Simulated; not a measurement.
Consider the redistribution: `O=C([SiH3])O[SiH2]F` + `CN([SiH3])[SiH2]F` → `CN([SiH2]F)[SiH2]F` + `O=C([SiH3])O[SiH3]`.

Calculated with an electronic-structure code (gas phase, PBE0-D4/def2-TZVP geometries, no zero-point term in ΔE). CCSD(T)/CBS is the MP2 limit (def2-TZVPP, def2-QZVPP) plus CCSD(T) − MP2 in def2-TZVPP, frozen cores. Functionals use def2-TZVPP. B3LYP here is the variant with VWN-RPA as its local correlation; programs differ in this. One conformer a species, not always the lowest.

`O=C([SiH3])O[SiH2]F`:

Z-matrix (Å, degrees):
```
Si
C 1 1.922
H 1 1.482 2 108.0
H 1 1.479 2 107.8 3 -120.5
H 1 1.483 2 107.9 3 119.0
O 2 1.343 1 113.8 3 -59.1
O 2 1.207 1 125.5 3 121.0
Si 6 1.688 2 114.8 1 -180.0
F 8 1.590 6 102.6 2 -180.0
H 8 1.473 6 110.9 2 -64.8
H 8 1.473 6 110.9 2 64.8
```

`CN([SiH3])[SiH2]F`:

```xyz
13

C    -0.685    1.144   -0.720
N     0.040    0.053   -0.066
Si   -0.404   -1.550   -0.554
Si    1.107    0.419    1.212
F     0.343    0.718    2.590
H    -0.196    2.103   -0.528
H    -1.719    1.219   -0.367
H    -0.706    1.001   -1.805
H    -0.178   -1.708   -2.017
H    -1.848   -1.811   -0.295
H     0.425   -2.515    0.208
H     1.989   -0.742    1.453
H     1.834    1.669    0.889
```

`CN([SiH2]F)[SiH2]F`:

Cartesian coordinates in Å:
```
C 1.250 -0.840 0.146
N 0.041 -0.036 -0.072
Si -1.470 -0.837 0.027
F -1.817 -1.270 1.528
Si 0.238 1.655 -0.260
F 0.669 2.361 1.110
H 2.099 -0.410 -0.392
H 1.107 -1.858 -0.227
H 1.513 -0.900 1.206
H -2.529 0.084 -0.434
H -1.400 -2.100 -0.743
H 1.350 1.911 -1.204
H -1.051 2.241 -0.684
```

`O=C([SiH3])O[SiH3]`:

Cartesian coordinates in Å:
```
O 1.167 0.850 -0.556
C 0.532 0.000 0.017
Si 1.374 -1.401 1.027
O -0.808 -0.021 -0.013
Si -1.581 1.208 -0.899
H 2.257 -2.132 0.088
H 2.179 -0.742 2.082
H 0.368 -2.311 1.622
H -1.204 1.132 -2.327
H -3.013 0.883 -0.720
H -1.272 2.534 -0.321
```

Is it downhill or uphill in electronic energy at CCSD(T)/CBS, and by how much? (Best estimate.)

The program gave: Downhill: ΔE = -5.7 kJ/mol.

What do these levels give: PBE0-D4, ωB97X-V, ωB97M-V, B2PLYP, PBE, PBE0, B3LYP, MP2/def2-TZVPP, CCSD/def2-TZVPP, CCSD(T)/def2-TZVPP, SCS-MP2/def2-QZVPP, CCSD/CBS(def2)? (Best estimate.)

The calculation gave: PBE0-D4 -6.3, ωB97X-V -6.1, ωB97M-V -6.1, B2PLYP -6.8, PBE -7.9, PBE0 -6.2, B3LYP -7.2, MP2/def2-TZVPP -5.9, CCSD/def2-TZVPP -5.0, CCSD(T)/def2-TZVPP -5.7, SCS-MP2/def2-QZVPP -5.5, CCSD/CBS(def2) -5.0 kJ/mol.

Largest T1 diagnostic among the species: 0.016.

Wall-clock times of runs on species here (11 to 13 atoms): PBE0-D4/def2-TZVPP single point (4 runs), 2.7 to 11 s each on 2 to 4 threads, plus one NVIDIA H100 GPU for one of the runs; wB97M-V/def2-TZVPP single point (4 runs), 9 to 13 s each on 2 to 4 threads, plus one NVIDIA H100 GPU for one of the runs; MP2/def2-QZVPP single point (4 runs), 16 to 26 s each on 2 to 4 threads, plus one NVIDIA H100 GPU for one of the runs; CCSD(T)/def2-TZVPP single point (4 runs), 17 s to 3.6 min each on 2 to 4 threads, plus one NVIDIA H100 GPU for one of the runs. They ran on various AMD EPYC, Arm Neoverse and Intel Xeon processors. The hosts and some GPUs were shared, so the times are rough. The program was a development build.
